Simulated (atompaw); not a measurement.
# Pseudopotential generation for cerium: PAW (atompaw), LDA (PW92), scalar-relativistic.

atompaw 4.2.0.5 was run on this input:

```
Ce 58
LDA-PW scalarrelativistic loggrid 2001 logderivrange -5 5 251
6 6 5 4 0 0
6 0 1.5
6 1 0
5 2 1.5
4 3 1
0 0 0
c
c
c
c
v
v
c
c
c
v
v
c
c
v
c
2
3.00 2.30 2.90 1.65
n
n
y
0.15
n
custom polynom vanderbiltortho sinc
bessel
2.05
2.20
3.00
2.50
3.00
3.00
PWSCFOUT
UPFDX 0.0125d0 UPFXMIN -7.d0 UPFZMESH 58.d0
END
```

Command:

```bash
atompaw < Ce.input > Ce.log
```

Output (summary file):

```
Completed calculations for Ce (AE)

 Exchange-correlation type: LDA, Perdew-Wang correlation

 Radial integration grid is logarithmic
 r0 =   1.1590330E-04 h =   6.7223912E-03   n =      2001 rmax =   8.0000000E+01

 Scalar relativistic calculation

 AEatom converged in  43 iterations
   nz     =  58.00
   delta  =       1.971819394968E-14

 All Electron Orbital energies:
  n  l      occupancy      energy
  1  0      2.0000000E+00 -2.9567813E+03
  2  0      2.0000000E+00 -4.7344935E+02
  3  0      2.0000000E+00 -1.0186618E+02
  4  0      2.0000000E+00 -2.0533707E+01
  5  0      2.0000000E+00 -2.9331259E+00
  6  0      1.5000000E+00 -2.6562633E-01
  2  1      6.0000000E+00 -4.2422518E+02
  3  1      6.0000000E+00 -8.6209844E+01
  4  1      6.0000000E+00 -1.5418487E+01
  5  1      6.0000000E+00 -1.6563566E+00
  6  1      0.0000000E+00 -9.3053555E-02
  3  2      1.0000000E+01 -6.3911169E+01
  4  2      1.0000000E+01 -8.0545315E+00
  5  2      1.5000000E+00 -1.9726950E-01
  4  3      1.0000000E+00 -3.5174462E-01

 Total energy
   Total                    :   -17707.74356328154317

 ---
 Completed calculations for Ce (SC)

 Exchange-correlation type: LDA, Perdew-Wang correlation

 Radial integration grid is logarithmic
 r0 =   1.1590330E-04 h =   6.7223912E-03   n =      2001 rmax =   8.0000000E+01

 Scalar relativistic calculation

 SCatom converged in   5 iterations
   nz     =  58.00
   delta  =       4.110101958395E-15

 Valence Electron Orbital energies:
  n  l      occupancy      energy
   5  0      2.0000000E+00 -2.9331259E+00
   6  0      1.5000000E+00 -2.6562633E-01
   5  1      6.0000000E+00 -1.6563566E+00
   6  1      0.0000000E+00 -9.3053555E-02
   5  2      1.5000000E+00 -1.9726950E-01

 Total energy
   Total                    :   -17707.74356331369927
   Valence                  :     -458.12527047504034

 PAW parameters:
       lmax =            2
         rc =    3.0085632617919149
        irc =         1513
   rc_shape =    2.3146947875658537
    rc_vloc =    2.9091163350565004
    rc_core =    1.6539035337337900
   Vloc: truncated form - Vps(r)=A.sin(qr)/r for r<rc
   Projector type: polynomial pseudization + Vanderbilt ortho.
   Sinc^2 compensation charge shape zeroed at   2.3147E+00

 Number of basis functions     6
 No.   n  nodes  l      Energy         Cp coeff         Occ
  1    5    4    0   -0.2933126E+01 -0.1073036E+01  0.2000000E+01
  2    6    5    0   -0.2656263E+00 -0.2752863E+02  0.1500000E+01
  3    5    3    1   -0.1656357E+01 -0.3191991E+01  0.6000000E+01
  4    6    4    1   -0.9305355E-01 -0.5302398E+02  0.0000000E+00
  5    5    2    2   -0.1972695E+00  0.2769570E+04  0.1500000E+01
  6  999    3    2    0.1500000E+00  0.2558537E+03  0.0000000E+00

 Eigenvalues of overlap operator (in the basis of projectors):
    1        2.89245798E-01
    2        3.52141243E-01
    3        2.12877393E+00
    4        1.14855249E+01
    5        5.32525035E+01
    6        1.11511920E+03

 Orbital leakage outside PAW augmentation regions
   orb  is_core?  %out_of_sphere
   1 0    T           0.00
   2 0    T           0.00
   3 0    T           0.00
   4 0    T           0.00
   5 0    F           0.93
   6 0    F          83.54
   2 1    T           0.00
   3 1    T           0.00
   4 1    T           0.00
   5 1    F           4.03
   6 1    F          95.21
   3 2    T           0.00
   4 2    T           0.00
   5 2    F          42.69
   4 3    T           1.77

 Summary of PAW energies
   Total valence energy     :   -458.12526256340328
   Smooth energy            :     32.46023451884849
   One center               :   -490.58549708225178
   Smooth kinetic           :     13.14453177521978
   Vloc energy              :     19.09352319484512
   Smooth exch-corr         :    -10.96667385751014
   One-center xc            :   -394.29577307619280
```

The run took about 13 s on one core of a shared server CPU.
